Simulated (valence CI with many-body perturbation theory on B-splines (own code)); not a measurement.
Es LXXVIII: E2, M1 decay

Method: relativistic CI+MBPT: four valence electrons over a frozen Dirac-Fock core [Ar], a basis of 9 s, 9 p, 10 d, 8 f, 5 g, 3 h, 1 i functions for each j, with the one-electron correlation potential Σ1, the two-electron term Σ2, the three-electron term Σ3, Breit, model QED; selected CI, second order for the rest (own B-spline code, finite nucleus).

No measured spectrum was set against this ion. As an estimate, large intervals hold to a few tenths of a per cent, small ones and those within an open d or f shell to about a per cent. Only levels of the ground parity were solved; by the run's estimate the other parity begins above the list, which can be wrong where configurations are misplaced.

Lines 1 to 5 of 5 in falling wavelength, among levels below 2515700 cm⁻¹, chosen from the decays that carry over 1 % of a level's rate. Wavelengths and rates use the calculated energies. Electric multipoles are in the length gauge, E1 and E2 with the static RPA response of the core. Weak lines are less certain than strong ones. Lines between different terms over intervals too small for the method are left out, as are lines whose strength nearly cancels. Branching is blank where the lifetime is uncertain.

Levels are named by their leading jj configuration (3d3/2^4 stands for four electrons in 3d with j = 3/2), which in mixed levels can hold well under half, so a name can repeat and another be missing.

```csv
λ vac (Å),Upper,Lower,Type,A (s⁻¹),Branch %
3060,(3d3/2^3 3d5/2) J=3,(3d3/2^3 3d5/2) J=2,M1,2.85e+02,
999.3,(3d3/2^3 3d5/2) J=3,(3d3/2^3 3d5/2) J=4,M1,6.27e+03,
537.9,(3d3/2^3 3d5/2) J=2,(3d3/2^3 3d5/2) J=1,M1,5.81e+04,29.9
45.45,(3d3/2^3 3d5/2) J=1,(3d3/2^4) J=0,M1,2.36e+08,100.0
41.91,(3d3/2^3 3d5/2) J=2,(3d3/2^4) J=0,E2,1.36e+05,70.0
```

The calculation behind this took 56 s on one thread of AMD EPYC 7R43 (Zen 3). The host was shared with other jobs, which can slow a run.
